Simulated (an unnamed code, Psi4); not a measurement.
Interaction energy of H6OSi2 ··· CO (SMILES [SiH3]O[SiH3] and [C-]#[O+]). Monomers: optimised at B3LYP-D3(BJ) (def2-TZVP), held rigid. Orientation: a higher rigid-body minimum at GFN2-xTB. R is the distance of the centres of mass, along which the second monomer moves.

Geometry at R = 5.01 Å (first 9 atoms: monomer A):
```
11

Si     1.5938    -0.3188     0.0849
O      0.0002     0.0047     0.0149
Si    -1.5937     0.3195    -0.0827
H      2.0227    -0.9809    -1.1680
H      2.3493     0.9429     0.2561
H      1.8683    -1.2143     1.2315
H     -2.3151    -0.4440     0.9606
H     -2.0985    -0.0765    -1.4171
H     -1.8270     1.7674     0.1198
C      5.5367    -1.1200     0.3003
O      4.4371    -0.8950     0.2249
```

Levels: PBE/def2-TZVP, counterpoise-corrected (Psi4); PBE-D3(BJ)/def2-TZVP, counterpoise-corrected (Psi4); PBE0/def2-TZVP, counterpoise-corrected (Psi4); CCSD(T)/aug-cc-pVDZ = CCSD(T) on RHF/aug-cc-pVDZ, frozen core, counterpoise-corrected in the unnamed code.

Interaction energies in kcal/mol; the last columns give the difference from CCSD(T):

```
R / Å  PBE/def2-TZVP  PBE-D3(BJ)/def2-TZVP  PBE0/def2-TZVP  CCSD(T)/aug-cc-pVDZ  PBE/def2-TZVP − CCSD(T)/aug-cc-pVDZ  PBE-D3(BJ)/def2-TZVP − CCSD(T)/aug-cc-pVDZ  PBE0/def2-TZVP − CCSD(T)/aug-cc-pVDZ
-----  -------------  --------------------  --------------  -------------------  -----------------------------------  ------------------------------------------  ------------------------------------
4.58            5.82                  4.63            5.79                 6.62                                -0.80                                       -1.99                                 -0.84
4.84            1.85                  0.83            1.80                 1.73                                 0.12                                       -0.90                                  0.07
5.01            0.65                 -0.26            0.63                 0.31                                 0.35                                       -0.56                                  0.32
5.20           -0.01                 -0.80            0.00                -0.42                                 0.42                                       -0.37                                  0.42
5.42           -0.30                 -0.97           -0.28                -0.69                                 0.39                                       -0.27                                  0.42
5.72           -0.36                 -0.87           -0.32                -0.65                                 0.29                                       -0.21                                  0.33
5.97           -0.31                 -0.70           -0.27                -0.53                                 0.22                                       -0.17                                  0.26
6.49           -0.16                 -0.38           -0.14                -0.29                                 0.13                                       -0.09                                  0.15
7.25           -0.05                 -0.14           -0.05                -0.12                                 0.07                                       -0.02                                  0.08
8.19           -0.01                 -0.05           -0.01                -0.05                                 0.04                                        0.00                                  0.03
9.52            0.00                 -0.02            0.00                -0.02                                 0.01                                        0.00                                  0.01
```

PBE/def2-TZVP is furthest from CCSD(T)/aug-cc-pVDZ at 4.58 (-0.80 kcal/mol, below); its mean absolute difference over the points is 0.26 kcal/mol.

PBE-D3(BJ)/def2-TZVP is furthest from CCSD(T)/aug-cc-pVDZ at 4.58 (-1.99 kcal/mol, below); its mean absolute difference over the points is 0.42 kcal/mol.

PBE0/def2-TZVP is furthest from CCSD(T)/aug-cc-pVDZ at 4.58 (-0.84 kcal/mol, below); its mean absolute difference over the points is 0.27 kcal/mol.
